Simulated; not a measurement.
One arrangement of a pair

The pair of Li⁺ (SMILES [Li+], atom 1) and C$_{2}$H$_{4}$O$_{2}$ (SMILES COC=O, atoms 2–9), both closed shells, in one local arrangement (a lower one may exist), relaxed at PBE0-D4/def2-TZVP:

Li1  (-0.661, 0.435, -2.969)
C2  (1.007, -0.294, 0.796)
O3  (-0.399, -0.011, 0.965)
C4  (-1.111, 0.244, -0.072)
O5  (-0.697, 0.272, -1.226)
H6  (1.503, 0.568, 0.351)
H7  (1.381, -0.478, 1.798)
H8  (1.131, -1.176, 0.170)
H9  (-2.156, 0.441, 0.187)
(Å)

Basis: def2-TZVPPD, with def2-QZVPPD for the basis limit; cores frozen in the correlated methods. The outer core shell of Li, Na, Mg and K is correlated. B3LYP uses VWN-RPA correlation. Extrapolation: Hartree–Fock as exp(−7.88 √X), correlation as X^−2.97. Interaction energies count from these two fragments, frozen as in the pair, with the counterpoise correction; negative means bound.

What is the interaction energy by CCSD(T) at an estimated basis limit (MP2 extrapolated from triple and quadruple zeta, plus CCSD(T) − MP2 in triple zeta)? (Judge from chemistry; the value comes from the calculation.)

Computed: -43.48 kcal/mol. Hartree–Fock alone gives -47.18 kcal/mol at the basis limit. It counts from the two fragments frozen as in the pair.

The same quantity by other methods in triple zeta, and each one's difference from that estimate:
```
   method  E_int (kcal/mol)  difference
   PBE-D4            -44.25       -0.77
revPBE-D4            -43.14        0.33
  BLYP-D4            -45.06       -1.59
r2SCAN-D4            -43.05        0.42
   B97M-V            -43.70       -0.22
  PBE0-D4            -45.19       -1.71
 B3LYP-D4            -46.04       -2.56
 HSE06-D4            -45.17       -1.69
  wB97X-V            -44.54       -1.07
  wB97M-V            -44.59       -1.12
   B2PLYP            -44.60       -1.12
       HF            -46.60       -3.12
      MP2            -41.83        1.65
     CCSD            -43.12        0.36
  CCSD(T)            -42.42        1.06
```
Differences are method less estimate.

Which atoms make the shortest contact between the fragments?

Li1 and O5, 1.75 Å apart.

Energy to bend the free fragments (PBE0-D4 minima) into their shapes in the pair, CCSD(T)/def2-TZVPPD: C$_{2}$H$_{4}$O$_{2}$ 2.03 kcal/mol. This must be added to the interaction energy to get the binding energy from relaxed fragments.

Basis-set superposition shift (counterpoise-corrected less uncorrected): CCSD(T) 0.40; MP2 0.35; HF 0.02; PBE0-D4 0.04; wB97M-V 0.06 kcal/mol.

The T1 diagnostic stays at or below 0.017.

For scale, one of the runs: CCSD(T)/def2-TZVPPD, 244 basis functions, launched by `dft run in.yaml --threads 4 --pin off --events-out ev --progress --plain --max-ram 9574MiB`. Hardware: 4 CPU threads of an Intel Xeon 6975P-C, shared host. Wall time 33 s; peak host memory 5.7 GiB.
